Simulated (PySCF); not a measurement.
1,3-thiazole-2-carbaldehyde (C₄H₃NOS), SMILES C(=O)c1sccn1. Heavy atoms are numbered as in [O:1]=[CH:2][c:3]1[n:4][cH:5][cH:6][s:7]1. Hydrogens are named by the atom that carries them.

Geometry optimised at PBE0-D3(BJ)/def2-SVP. Other conformers were not sampled.

Calculation: ωB97X/def2-TZVP (PySCF).

Atomic charges (e), one atom of each kind:

```tsv
atom	Löwdin	meta-Löwdin	Mulliken	IAO
O1	0.12	-0.39	-0.31	-0.40
C2 (CH)	-0.29	0.28	0.11	0.27
C3	-0.47	-0.05	0.13	-0.07
N4	0.14	-0.24	-0.28	-0.27
C5 (CH)	-0.27	-0.04	-0.06	-0.06
C6 (CH)	-0.40	-0.27	-0.16	-0.33
S7	0.77	0.33	0.13	0.38
H on C2	0.13	0.10	0.11	0.12
H on C5	0.14	0.14	0.15	0.17
H on C6	0.14	0.15	0.17	0.18
```

Task: Give the Mayer and Wiberg (Löwdin basis) orders of the bonds. (An estimate is asked for; the answer gives what the named calculation found.)

Result: 
```csv
bond,Mayer,Wiberg
O1–C2,2.08,2.74
C2–C3,0.91,1.27
C3–N4,1.59,1.89
N4–C5,1.32,1.62
C5–C6,1.63,1.80
C3–S7,1.27,1.48
C6–S7,1.29,1.59
```
